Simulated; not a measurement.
Input (RPA@PBE/cc-pVQZ):

Input:
```yaml
crystal:
  periodic: [false, false, false]
  atoms:
    - {symbol: C, position_ang: [-2.33940638, -0.19896467, 0.00707298]}
    - {symbol: C, position_ang: [-1.04142932, 0.21915911, 0.06988788]}
    - {symbol: C, position_ang: [0.15191927, -0.51386040, -0.11470472]}
    - {symbol: C, position_ang: [1.41580073, 0.05657221, -0.01812593]}
    - {symbol: N, position_ang: [2.48809721, 0.52295882, 0.06000096]}
    - {symbol: H, position_ang: [-3.15695068, 0.49041244, 0.17413273]}
    - {symbol: H, position_ang: [-2.59840437, -1.23043960, -0.21106744]}
    - {symbol: H, position_ang: [-0.88897031, 1.27545564, 0.29569869]}
    - {symbol: H, position_ang: [0.10633907, -1.57357774, -0.34355194]}
basis:
  gaussian:
    orbitals: cc-pVQZ
hamiltonian:
  xc: pbe
total_charge: -1
magnetization: {spin_polarized: false}
correlation: {method: rpa, electrons: outside_noble_gas}
```

Output:

```
WARN dft: RAYON_NUM_THREADS=4 ignored (pool sized by the plan → 4); use --threads N
Functional definition: PBE
integrals: 2.09 GiB planned
2328 factors; integrals over basis functions are off by at most 9.1e-4 eV
mean field: 3.56 GiB planned
mean field evaluation 1: about -5688.8393 eV, gradient 6.2e1 eV
mean field evaluation 2: about -5688.8345 eV, gradient 6.2e1 eV
mean field evaluation 4: about -5696.0247 eV, gradient 2.9e1 eV
mean field evaluation 8: about -5697.8805 eV, gradient 8.3e-1 eV
mean field evaluation 16: about -5697.8819 eV, gradient 4.4e-4 eV
mean field evaluation 32: about -5694.0926 eV, gradient 2.2e1 eV
mean field -5697.88194212 eV, -209.3932992100 hartree, gradient 4.0e-6 eV, S^2 0.000000; 2 other end points of the search recorded, 0 dependent functions left out
5 core orbitals not correlated
reference -5666.65269025 eV, -208.2456453717 hartree; 13, 13 occupied and 377, 377 virtual orbitals, 2328 factors
Total energy: -5705.69799698 eV, -209.6805339280 hartree
```
